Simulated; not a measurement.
The numbers below are computed, except where a source is named.
Species: Es IV. Configuration: [Rn] 5f10.

Code: a radial shooting solver on a logarithmic mesh with Libxc functionals. Model: scalar-relativistic Kohn-Sham, r2SCAN, spin-polarised, spherical densities, finite nucleus; open shells are filled with parallel spins first (spin-orbit coupling, left out, can overturn this in heavy ions); meta-GGA in the generalised Kohn-Sham scheme; Fermi nuclear charge, rms radius 5.85 fm (estimated from 0.836 A^(1/3) + 0.57 fm).

Energy parts (eV):
part                       energy
total                  -919663.48
kinetic                1117690.20
electron-nucleus      -2358601.80
Hartree                 335926.33
exchange-correlation    -14678.22

Orbitals (lengths in bohr, moments of r in powers of bohr):
orbital	occ.	eigenvalue (eV)	<r^2>
1s up	1	-139166.3	0.0002114
1s down	1	-139166.3	0.0002114
2s up	1	-26845.08	0.003124
2s down	1	-26845.08	0.003124
2p up	3	-21682.04	0.002917
2p down	3	-21682.03	0.002917
3s up	1	-6972.827	0.02003
3s down	1	-6972.005	0.02003
3p up	3	-5559.523	0.02218
3p down	3	-5558.646	0.02217
3d up	5	-4465.647	0.01862
3d down	5	-4464.976	0.01862
4s up	1	-1880.887	0.09095
4s down	1	-1880.518	0.09098
4p up	3	-1419.277	0.1083
4p down	3	-1419.061	0.1083
4d up	5	-1000.483	0.1173
4d down	5	-1000.198	0.1173
4f up	7	-575.0900	0.1118
4f down	7	-574.4294	0.1117
5s up	1	-455.1178	0.3763
5s down	1	-452.9207	0.3746
5p up	3	-308.8081	0.4832
5p down	3	-305.7739	0.4809
5d up	5	-165.9957	0.6512
5d down	5	-162.4204	0.6499
5f up	7	-35.2675	1.400
5f down	3	-31.9682	1.473
6s up	1	-89.3546	1.780
6s down	1	-86.7323	1.817
6p up	3	-53.7859	2.724
6p down	3	-52.1377	2.799

The highest occupied level is 5f down at -31.968 eV. Spin moment in Bohr magnetons: 4. The density falls to 0.001 e/bohr^3 at r = 3.32 bohr. For comparison, the ionisation energy in NIST's Atomic Spectra Database is 38.8 eV (semi-empirical). In exact Kohn-Sham theory the highest level is minus the ionisation energy, but local and semilocal functionals leave it too shallow, through self-interaction and a potential that decays too fast; potentials with the right tail come closer.

Cost: the calculation behind this took 0.34 s (wall time) on one thread (processor not recorded).
